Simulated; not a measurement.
Input:

```yaml
crystal:
  periodic: [false, false, false]
  atoms:
    - { symbol: "N", position_ang: [0.851496, -0.254277, 1.199933] }
    - { symbol: B, position_ang: [-0.491286, -0.637037, 0.406212] }
    - { symbol: Al, position_ang: [-0.937146, 0.221233, -1.295595] }
    - { symbol: Cl, position_ang: [-0.632898, -0.693278, -3.174846] }
    - { symbol: Cl, position_ang: [-2.344385, 1.785575, -1.477115] }
    - { symbol: H, position_ang: [0.959341, -0.79899, 2.103567] }
    - { symbol: H, position_ang: [0.927097, 0.763443, 1.504511] }
    - { symbol: H, position_ang: [1.759883, -0.443869, 0.677332] }
magnetization:
  spin_polarized: true
basis:
  gaussian: { orbitals: STO-3G }
hamiltonian:
  xc: r2scan
  dispersion: d4
md:
  timestep: 0.5
  n_steps: 68
  ensemble: nve
  temperature: 300.0
  initial_velocities: maxwell_boltzmann
  seed: 5895
```

Command:

```bash
$ dft run input.yaml --threads 1 --pin off --max-ram 2048MiB --backend cpu --events-out ev --progress --plain --runs-dir out
```

Hardware: 1 thread of Intel(R) Xeon(R) Platinum 8375C CPU @ 2.90GHz (Ice Lake), on a shared host.

**Question.** Roughly how long does this run take, and how much memory?

**Answer.** 4.5 min, with a peak of 0.19 GiB, for 69 ionic steps.
